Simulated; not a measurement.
A set of 12 reactions (ligand exchange), with CCSD(T)/CBS values in kJ/mol:

```csv
reaction,ΔE
`B[SiH]([SiH3])O[SiH3]` + `OB[SiH2][AlH2]` → `BOB[SiH2][AlH2]` + `[SiH3]O[SiH2][SiH3]`,-131.6
`CO[SiH2][SiH2]O` + `[SH][GeH3]` → `O[SiH2][S][GeH3]` + `CO[SiH3]`,-90.6
`F[Si](Cl)(Cl)[O][GeH3]` + `N=C=O` → `O=C=[N][GeH3]` + `O[Si](F)(Cl)Cl`,4.0
`[SiH3][CH]1[S][GeH2]1` + `CB(C)N` → `CB(C)N[SiH3]` + `[CH2]1[S][GeH2]1`,-25.7
`N=C([SiH3])BO` + `C#C[SiH2]S` → `C#C[SiH2]S[SiH3]` + `N=CBO`,-88.3
`BC(C)C` + `C=CCN` → `BNCC=C` + `CCC`,-170.2
`B[SiH]([SiH3])O[SiH3]` + `CS[Si]O` → `CS[Si]O[SiH3]` + `B[SiH](O)[SiH3]`,12.7
`[SiH3][SiH]1CSS1` + `[CH3][In]([NH2])[OH]` → `[CH3][In]([NH2])[O][SiH3]` + `C1[SiH2]SS1`,-107.9
`[F][Ge]([F])([F])[c]1ccccc1` + HBr → `[F][Ge]([F])([F])[Br]` + `c1ccccc1`,-54.4
`[SiH3][SiH2]Cl` + `[OH][Al]([Cl])[Cl]` → `[SiH3][O][Al]([Cl])[Cl]` + `[SiH3]Cl`,-107.4
`BCN=C` + `C=C[NH][GeH3]` → `B[N]([GeH3])C=C` + `C=NC`,-149.6
`Cl[Si](Cl)(Cl)[SnH3]` + NH₃ → `N[Si](Cl)(Cl)Cl` + `[SnH4]`,-36.2
```

Gas-phase electronic energies from the program, PBE0-D4/def2-TZVP geometries. CBS: MP2 limit from def2 TZ/QZ plus the TZ coupled-cluster correction, frozen cores. This one scheme is used for every species. Functionals use def2-TZVPP. B3LYP here is the variant with VWN-RPA as its local correlation; programs differ in this. Elements past krypton have def2 core potentials. For Br, Ge, In, Sn outer-core shells are correlated without core-valence functions, which leaves a few kJ/mol of doubt a bond. Scalar relativity is left out up to krypton. Each species was taken in one conformer, which may not be the lowest. Close contacts that the SMILES don't draw, and that count in the energies: S···Si 2.66 Å in `[SiH3][SiH]1CSS1`; S···Si 2.66 Å in `C1[SiH2]SS1`.

Give the mean, mean absolute and largest difference (level minus CCSD(T)/CBS, kJ/mol) for: r2SCAN-D4, PBE0-D4, B3LYP-D4, ωB97X-V, ωB97M-V, r2SCAN, PBE0, B3LYP, HF/def2-TZVPP, MP2/def2-TZVPP, SCS-MP2/def2-TZVPP, HF/def2-QZVPP, SCS-MP2/def2-QZVPP, HF/CBS(def2). (An estimate is asked.)

Computed: 
```
             level   mean  mean absolute  largest
         r2SCAN-D4    0.2            4.3     -9.1
           PBE0-D4    4.4            6.2     18.6
          B3LYP-D4   -0.1            4.0     -8.4
           ωB97X-V    0.4            3.6     10.0
           ωB97M-V   -1.7            3.0    -10.8
            r2SCAN    0.0            4.5    -11.3
              PBE0    3.6            6.7     17.8
             B3LYP   -1.3            6.4     11.5
     HF/def2-TZVPP   -9.7           14.1    -31.7
    MP2/def2-TZVPP   -4.0            4.1     -9.1
SCS-MP2/def2-TZVPP   -4.7            4.8    -14.0
     HF/def2-QZVPP  -10.3           14.9    -34.3
SCS-MP2/def2-QZVPP   -4.4            4.7    -13.8
      HF/CBS(def2)  -10.4           15.0    -34.7
```

The largest T1 diagnostic in the set is 0.018, for `N=C=O` (customary mark 0.02).

CCSD(T)/CBS is a level of theory with its own doubt, and the functionals carry their triple-zeta basis error, so these figures describe this set and don't rank the functionals.

Wall times of runs on species here (2 to 15 atoms): PBE0-D4/def2-TZVPP single point (47 runs), 0.46 to 26 s each on 2 to 4 threads, plus one NVIDIA H100 GPU for 5 of the runs; r2SCAN-D4/def2-TZVPP single point (47 runs), 1.1 to 13 s each on 2 to 4 threads, plus one NVIDIA H100 GPU for 5 of the runs; wB97X-V/def2-TZVPP single point (47 runs), 1.1 to 21 s each on 2 to 4 threads, plus one NVIDIA H100 GPU for 5 of the runs; CCSD(T)/def2-QZVPP single point (8 runs), 3.9 to 75 s each on 2 to 3 threads, plus one NVIDIA H100 GPU for 4 of the runs; PBE0-D4/def2-TZVP relaxation (47 runs), 2.4 s to 4 min each on 2 to 4 threads, plus one NVIDIA H100 GPU for 6 of the runs; PBE0-D4/def2-TZVP vibrational analysis (38 runs), 3.5 s to 6.9 min each on 2 to 4 threads, plus one NVIDIA H100 GPU for 4 of the runs. They ran on various AMD EPYC, Arm Neoverse and Intel Xeon processors (where recorded). Some hosts and some GPUs were shared, and the program was a development build.
